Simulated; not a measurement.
Results of a calculation; reference values are marked as such.
Species: Lu3+. Configuration: [Kr] 4d10 4f14 5s2 5p4 6s2 (not the ground configuration).

Code: a radial shooting solver on a logarithmic mesh with Libxc functionals. Model: non-relativistic Kohn-Sham, PW91, spin-polarised, spherical densities, point nucleus; open shells are filled with parallel spins first (spin-orbit coupling, left out, can overturn this in heavy ions); relativity is left out, which matters for an element this heavy.

Energy parts (Ry):
part                       energy
total                 -27705.9336
kinetic                27698.3876
electron-nucleus      -65784.1867
Hartree                10952.8994
exchange-correlation    -573.0338

Orbitals (lengths in bohr, moments of r in powers of bohr):
1s up: occ. 1; eigenvalue (Ry) -4300.496; <r^2> 0.0006088; <r> 0.02134; <r^4> 9.346e-07
1s down: occ. 1; eigenvalue (Ry) -4300.484; <r^2> 0.0006088; <r> 0.02134; <r^4> 9.346e-07
2s up: occ. 1; eigenvalue (Ry) -702.2318; <r^2> 0.009570; <r> 0.09035; <r^4> 0.0001539
2s down: occ. 1; eigenvalue (Ry) -702.2259; <r^2> 0.009570; <r> 0.09035; <r^4> 0.0001539
2p up: occ. 3; eigenvalue (Ry) -671.9104; <r^2> 0.007086; <r> 0.07648; <r^4> 0.00009715
2p down: occ. 3; eigenvalue (Ry) -671.9003; <r^2> 0.007087; <r> 0.07648; <r^4> 0.00009715
3s up: occ. 1; eigenvalue (Ry) -159.9500; <r^2> 0.06052; <r> 0.2305; <r^4> 0.005463
3s down: occ. 1; eigenvalue (Ry) -159.9453; <r^2> 0.06052; <r> 0.2305; <r^4> 0.005463
3p up: occ. 3; eigenvalue (Ry) -146.0449; <r^2> 0.05614; <r> 0.2204; <r^4> 0.004908
3p down: occ. 3; eigenvalue (Ry) -146.0381; <r^2> 0.05614; <r> 0.2204; <r^4> 0.004908
3d up: occ. 5; eigenvalue (Ry) -120.1175; <r^2> 0.04396; <r> 0.1938; <r^4> 0.003389
3d down: occ. 5; eigenvalue (Ry) -120.1101; <r^2> 0.04396; <r> 0.1938; <r^4> 0.003389
4s up: occ. 1; eigenvalue (Ry) -33.16349; <r^2> 0.3022; <r> 0.5177; <r^4> 0.1328
4s down: occ. 1; eigenvalue (Ry) -33.15011; <r^2> 0.3021; <r> 0.5175; <r^4> 0.1326
4p up: occ. 3; eigenvalue (Ry) -27.47190; <r^2> 0.3158; <r> 0.5270; <r^4> 0.1492
4p down: occ. 3; eigenvalue (Ry) -27.45698; <r^2> 0.3155; <r> 0.5268; <r^4> 0.1488
4d up: occ. 5; eigenvalue (Ry) -17.16669; <r^2> 0.3515; <r> 0.5505; <r^4> 0.2011
4d down: occ. 5; eigenvalue (Ry) -17.14782; <r^2> 0.3506; <r> 0.5499; <r^4> 0.1996
5s up: occ. 1; eigenvalue (Ry) -6.56350; <r^2> 1.725; <r> 1.241; <r^4> 4.320
5s down: occ. 1; eigenvalue (Ry) -6.41415; <r^2> 1.727; <r> 1.241; <r^4> 4.356
5p up: occ. 3; eigenvalue (Ry) -4.95450; <r^2> 2.098; <r> 1.365; <r^4> 6.568
5p down: occ. 1; eigenvalue (Ry) -4.80513; <r^2> 2.117; <r> 1.370; <r^4> 6.749
4f up: occ. 7; eigenvalue (Ry) -4.03728; <r^2> 0.5866; <r> 0.6786; <r^4> 0.8429
4f down: occ. 7; eigenvalue (Ry) -3.99470; <r^2> 0.5743; <r> 0.6723; <r^4> 0.8061
5d up: occ. 0; eigenvalue (Ry) -2.53869; <r^2> 3.701; <r> 1.798; <r^4> 22.01
5d down: occ. 0; eigenvalue (Ry) -2.42113; <r^2> 3.891; <r> 1.841; <r^4> 24.60
6s up: occ. 1; eigenvalue (Ry) -2.02184; <r^2> 8.956; <r> 2.838; <r^4> 112.3
6s down: occ. 1; eigenvalue (Ry) -1.99682; <r^2> 9.150; <r> 2.870; <r^4> 117.0
6p up: occ. 0; eigenvalue (Ry) -1.60560; <r^2> 11.57; <r> 3.223; <r^4> 188.4
6p down: occ. 0; eigenvalue (Ry) -1.58908; <r^2> 11.79; <r> 3.254; <r^4> 195.5

The highest occupied level is 6s down at -27.168 eV. The configuration is held as typed, so some empty levels lie below it. The spin density at the nucleus is -0.1943 e/bohr^3 (1s -0.3485, 2s 0.0632, 3s 0.1561, 4s -0.0150, 5s -0.7870, 6s 0.7369).

The run behind this took 0.35 s on one thread (processor not recorded).
